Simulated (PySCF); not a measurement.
CsF (SMILES [F][Cs]), singlet, at a GFN2-xTB geometry (such geometries of metal compounds can be far from the true shape) (core potentials on Cs).

Here is a job for PySCF.
```python
from pyscf import gto, scf

mol = gto.Mole()
mol.atom = '''
    Cs   -0.00000000   -0.00000000   -0.32413647
    F     0.00000000    0.00000000    1.98083399
'''
mol.basis = 'def2-svp'
mol.ecp = {'Cs': 'def2-svp'}
mol.verbose = 5
mol.build()

mf = scf.RHF(mol)
mf.kernel()
```

Problem. What Mulliken (on the basis functions themselves) charges in atom order does HF/def2-SVP (PySCF) give?

Solution. Cs1 0.74, F2 -0.74

Problem. Estimate the nuclear repulsion energy that HF/def2-SVP returns for this input.

Solution. 18.5961 Eh

Problem. Predict the dipole moment from HF/def2-SVP.

Solution. 7.93 D

Problem. Give the HOMO-LUMO gap at the level HF/def2-SVP.

Solution. 10.53 eV

Problem. What is the computed total energy (HF/def2-SVP)?

Solution. -119.2406 Eh

Problem. Predict the HOMO energy from HF/def2-SVP.

Solution. -10.47 eV
